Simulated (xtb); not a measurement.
Cl₄MoO, triplet, at a GFN2-xTB geometry (such geometries of metal compounds can be far from the true shape). The ground state of this d⁰ Mo(VI) compound is a singlet, so this triplet is an excited state. In its relaxed geometry, two of the chlorines (Cl3 and Cl6) are partly bonded to each other (Wiberg bond order 0.48), unlike in the ground-state molecule.

The xtb input:
```
$ xtb mol.xyz --gfn 2 --uhf 2 --etemp 10 --json

# file mol.xyz
6

Mo     0.48749864    -0.17709820     0.15070901
O      1.38127443    -0.74911435     1.38941818
Cl    -1.65814993    -0.20351762    -1.22695926
Cl     0.06111374     2.01757753     0.56074168
Cl     1.49379273    -0.55592510    -1.72486824
Cl    -1.75117642    -0.46807367     1.36490205
```

### Question
What is the computed total energy (a free energy at this electronic temperature) (GFN2-xTB in xtb 6.7.1)?

### Answer
-24.4239 Eh

### Question
Estimate the partial charges in atom order that GFN2-xTB returns for this input.

### Answer
Mo1 0.79, O2 -0.43, Cl3 -0.11, Cl4 -0.14, Cl5 -0.09, Cl6 -0.03

### Question
What dipole moment does GFN2-xTB give?

### Answer
2.62 D
